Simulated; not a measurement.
## A barrier at the coupled-cluster level

Start structure (ZnH$_{2}$ClF, singlet), relaxed at PBE0-D4/def2-TZVP:

Zn1  (0.440, -0.852, 0.109)
F2  (1.397, -0.122, 1.373)
Cl3  (-0.627, -1.847, -1.373)
H4  (-0.373, 1.513, 0.223)
H5  (-0.838, 1.309, -0.331)
(Å)

The step: ZnClF + H₂ → ZnHCl ([Cl][ZnH]) + HF; bonds formed: Zn1–H5, F2–H4; bonds broken: Zn1–F2, H4–H5. Program: an electronic-structure code. Basis: def2-TZVPP and def2-QZVPP. Cores are frozen in the correlated methods. The 3s and 3p shells of Cu and Zn are frozen; filled d shells are correlated. Extrapolation: Hartree–Fock as exp(−7.88 √X), correlation as X^−2.97. Energies below are by CCSD(T) at an estimated basis limit (MP2 extrapolated from triple and quadruple zeta, plus CCSD(T) − MP2 in triple zeta).

Problem. What are the electronic barrier and the energy of the step, from the start structure to the end structure? (To be estimated.)

Solution. Computed: Barrier 24.91 kcal/mol; step energy 7.82 kcal/mol (uphill); reverse barrier, their difference, 17.09 kcal/mol. Barrier and step energy count from the start structure, the reverse barrier from the end structure.

The saddle point: One imaginary mode of 1009i cm⁻¹.
| pair | start (Å) | saddle (Å) | end (Å) |
| --- | --- | --- | --- |
| Zn1–H5 | 2.55 | 1.76 | 1.53 |
| F2–H4 | 2.67 | 1.24 | 0.92 |
| Zn1–F2 | 1.75 | 1.98 | 2.49 |
| H4–H5 | 0.75 | 0.99 | 2.75 |

Zero-point energy (harmonic, PBE0-D4): ZPE is 9.79 kcal/mol at the start and 10.02 kcal/mol at the saddle, so the barrier goes from 24.91 to 25.14 kcal/mol.

No T1 diagnostic of these runs exceeds 0.016.

Labels in which every atom is bracketed show which atoms are joined, not bond orders.

For scale, one of the runs: CCSD(T)/def2-TZVPP, 165 basis functions, launched by `dft run in.yaml --threads 4 --pin off --events-out ev --progress --plain --max-ram 9574MiB`. Time: 22 s of wall clock on 4 CPU threads of an Arm Neoverse V2; the host was shared. Peak host memory: 1.3 GiB.
